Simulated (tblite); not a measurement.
A geometry optimisation, step by step.

Species: C2H10GaNSi.
Bonds: C1–N2, N2–Ga3, Ga3–C4, C4–Si5. Hydrogens: H6, H7, H8 on C1; H9 on N2; H10 on Ga3; H11, H12 on C4; H13, H14, H15 on Si5.

Computed with GFN2-xTB (tblite), gas phase: L-BFGS steps from a force-field or distance-geometry start until the largest atomic force falls under 0.01 eV/Å. 6 of its 151 geometries are shown.

Step 0: E = -412.1487 eV, largest atomic force 3.054 eV/Å
```
atom  x, y, z in Å  |  force x, y, z in eV/Å
C1      2.846   -0.078    0.192    0.395   0.343   0.590
N2      1.663    0.631   -0.259   -2.170  -0.401   0.636
Ga3     0.227   -0.801    0.368    1.884   0.573  -2.334
C4     -1.316    0.202    0.868   -0.928   0.278   2.011
Si5    -2.684    0.071   -0.372   -0.712   0.227  -1.106
H6      2.720   -0.266    1.287    0.945  -0.310  -0.371
H7      2.874   -1.025   -0.388    0.326   0.380   0.437
H8      3.745    0.548    0.017   -0.117  -0.498   0.036
H9      1.452    1.478    0.336    0.579  -0.815  -0.528
H10     0.192   -2.083   -0.623    0.188  -0.042   0.415
H11    -1.007    1.252    0.906   -0.040  -0.130   0.441
H12    -1.606   -0.184    1.878   -0.200   0.769  -0.430
H13    -3.791   -0.778    0.059   -0.001  -0.168   0.073
H14    -2.077   -0.388   -1.644   -0.215  -0.022   0.078
H15    -3.241    1.428   -0.591    0.064  -0.184   0.052
```

Step 30: E = -413.4063 eV, largest atomic force 0.167 eV/Å
```
atom  x, y, z in Å  |  force x, y, z in eV/Å
C1      3.134   -0.120    0.226    0.084   0.005   0.054
N2      1.758    0.377    0.147    0.067   0.024   0.032
Ga3     0.179   -0.572    0.150    0.000   0.144   0.069
C4     -1.545    0.244    0.841    0.039   0.023   0.138
Si5    -2.934    0.123   -0.454    0.010   0.056  -0.037
H6      3.492   -0.196    1.264   -0.075  -0.024  -0.070
H7      3.180   -1.113   -0.228   -0.017   0.023   0.048
H8      3.832    0.539   -0.303   -0.120  -0.052  -0.104
H9      1.746    1.376    0.343   -0.062  -0.084   0.078
H10     0.273   -2.008   -0.457    0.081  -0.062  -0.029
H11    -1.336    1.289    1.106   -0.045  -0.076  -0.023
H12    -1.872   -0.259    1.761    0.115   0.071  -0.089
H13    -3.972   -0.791    0.022   -0.024  -0.095  -0.011
H14    -2.399   -0.326   -1.750   -0.028  -0.039  -0.038
H15    -3.541    1.444   -0.631   -0.024   0.084  -0.017
```

Step 60: E = -413.4654 eV, largest atomic force 0.059 eV/Å
```
atom  x, y, z in Å  |  force x, y, z in eV/Å
C1      3.112   -0.142    0.193    0.000   0.032   0.007
N2      1.768    0.389    0.400    0.008  -0.004   0.000
Ga3     0.204   -0.537    0.194   -0.015  -0.020   0.000
C4     -1.555    0.264    0.788   -0.011   0.017  -0.015
Si5    -2.960    0.124   -0.494   -0.002  -0.019  -0.003
H6      3.705   -0.108    1.115   -0.009  -0.036  -0.007
H7      3.023   -1.186   -0.126    0.018   0.056   0.004
H8      3.654    0.416   -0.579   -0.009  -0.029  -0.018
H9      1.804    1.356    0.708    0.015  -0.018   0.007
H10     0.465   -1.949   -0.439   -0.013  -0.003   0.001
H11    -1.343    1.313    1.019   -0.014   0.021   0.011
H12    -1.867   -0.210    1.724    0.000   0.017   0.012
H13    -3.943   -0.856   -0.017    0.005   0.003  -0.014
H14    -2.461   -0.301   -1.812    0.015   0.010   0.000
H15    -3.610    1.435   -0.638    0.013  -0.028   0.014
```

Step 90: E = -413.4815 eV, largest atomic force 0.075 eV/Å
```
atom  x, y, z in Å  |  force x, y, z in eV/Å
C1      3.084   -0.170    0.125   -0.013  -0.004   0.007
N2      1.770    0.341    0.505    0.002   0.022   0.022
Ga3     0.162   -0.510    0.315   -0.015   0.027   0.012
C4     -1.571    0.390    0.841   -0.027  -0.003  -0.012
Si5    -2.876    0.079   -0.512   -0.054  -0.036  -0.038
H6      3.762   -0.227    0.984   -0.012  -0.006  -0.027
H7      2.954   -1.177   -0.282    0.011  -0.001  -0.005
H8      3.548    0.456   -0.646    0.024  -0.015   0.019
H9      1.852    1.259    0.932   -0.008  -0.016  -0.020
H10     0.305   -1.913   -0.370    0.019   0.002   0.010
H11    -1.375    1.462    0.951    0.021  -0.004   0.004
H12    -1.941    0.029    1.804    0.017   0.013  -0.010
H13    -3.698   -1.081   -0.145    0.020  -0.001   0.005
H14    -2.237   -0.185   -1.816    0.006   0.021   0.002
H15    -3.743    1.257   -0.650    0.010   0.001   0.030
```

Step 120: E = -413.5009 eV, largest atomic force 0.070 eV/Å
```
atom  x, y, z in Å  |  force x, y, z in eV/Å
C1      3.078   -0.232    0.137    0.017   0.000   0.013
N2      1.797    0.371    0.494    0.003  -0.008  -0.014
Ga3     0.169   -0.452    0.346   -0.059   0.027  -0.023
C4     -1.578    0.485    0.783    0.063  -0.031  -0.001
Si5    -2.900    0.044   -0.513   -0.027   0.031  -0.054
H6      3.712   -0.403    1.016   -0.010   0.013  -0.010
H7      2.874   -1.198   -0.334    0.031  -0.006   0.009
H8      3.637    0.389   -0.574   -0.056  -0.023   0.023
H9      1.927    1.285    0.914    0.022   0.019   0.003
H10     0.330   -1.903   -0.227   -0.011   0.005  -0.008
H11    -1.386    1.563    0.775    0.011  -0.002   0.034
H12    -1.920    0.219    1.788   -0.021   0.028  -0.040
H13    -3.369   -1.332   -0.305    0.031   0.007  -0.016
H14    -2.335    0.205   -1.865    0.000  -0.045   0.027
H15    -4.040    0.966   -0.398    0.006  -0.014   0.056
```

Step 150: E = -413.5139 eV, largest atomic force 0.008 eV/Å
```
atom  x, y, z in Å  |  force x, y, z in eV/Å
C1      3.098   -0.278    0.209    0.002  -0.002  -0.001
N2      1.810    0.363    0.453    0.002   0.005   0.001
Ga3     0.165   -0.413    0.253   -0.001   0.002  -0.002
C4     -1.556    0.542    0.718   -0.004  -0.002  -0.001
Si5    -2.934    0.046   -0.495    0.004  -0.003  -0.005
H6      3.701   -0.341    1.122   -0.004  -0.001   0.000
H7      2.911   -1.294   -0.151    0.001  -0.002   0.001
H8      3.679    0.255   -0.552   -0.003   0.002   0.000
H9      1.937    1.310    0.798    0.008  -0.002   0.001
H10     0.290   -1.867   -0.322   -0.002   0.003   0.000
H11    -1.375    1.621    0.687    0.001   0.002  -0.002
H12    -1.859    0.295    1.739    0.002  -0.002   0.001
H13    -3.135   -1.409   -0.455   -0.002  -0.003   0.002
H14    -2.557    0.457   -1.857   -0.002   0.001   0.005
H15    -4.181    0.721   -0.111   -0.002   0.002  -0.001
```

Task: Summarise the path.

Result: The energy falls by 31.48 kcal/mol from step 0 to step 150; nine tenths of that is first reached at step 24. It rises by more than 0.2 meV at step 107. The largest force goes from 3.054 to 0.008 eV/Å. Among the bonds N2–Ga3 changes most, from 2.122 to 1.829 Å; the atoms move by 0.713 Å rms after alignment.

Task: Follow the three bonds and two angles with the largest change from start to end.

Result: 
```
step  E above end (kcal/mol)  largest force (eV/Å)  N2–Ga3 (Å)  Ga3–C4 (Å)  Ga3–H10 (Å)  C1–N2–Ga3 (°)  Ga3–N2–H9 (°)
   0                   31.48                 3.054       2.122       1.907        1.621           97.5          103.9
   7                    9.30                 0.591       1.846       1.983        1.566          112.5          116.4
  13                    6.70                 0.458       1.844       2.047        1.588          120.3          117.4
  20                    4.23                 0.364       1.829       2.034        1.543          126.3          118.7
  26                    2.85                 0.209       1.837       2.026        1.571          130.4          117.9
  33                    2.19                 0.154       1.842       2.028        1.586          130.4          119.1
  39                    1.77                 0.166       1.835       2.027        1.567          129.2          118.9
  46                    1.39                 0.112       1.830       2.030        1.563          128.6          120.4
  52                    1.19                 0.094       1.831       2.023        1.571          126.3          122.9
  59                    1.12                 0.043       1.829       2.021        1.570          126.0          123.0
  65                    1.08                 0.035       1.830       2.022        1.568          125.8          123.5
  72                    1.00                 0.082       1.832       2.029        1.568          125.9          123.3
  78                    0.89                 0.102       1.828       2.018        1.572          127.3          122.0
  85                    0.78                 0.043       1.830       2.024        1.568          127.2          122.0
  91                    0.73                 0.087       1.829       2.024        1.568          126.9          122.5
  98                    0.65                 0.054       1.828       2.018        1.565          126.3          122.8
 104                    0.53                 0.132       1.827       2.017        1.568          125.2          123.7
 111                    0.42                 0.030       1.830       2.023        1.569          124.7          124.4
 117                    0.36                 0.071       1.832       2.028        1.569          125.2          123.7
 124                    0.22                 0.094       1.832       2.017        1.568          125.2          123.4
 130                    0.06                 0.052       1.829       2.023        1.569          125.8          123.4
 137                    0.02                 0.036       1.831       2.023        1.571          126.0          123.3
 143                    0.01                 0.019       1.830       2.023        1.568          126.1          123.1
 150                    0.00                 0.008       1.829       2.023        1.568          126.0          123.1
```

The cost below is that of the whole relaxation. On an Arm Neoverse V2 with one thread, shared host, this took 0.72 s.
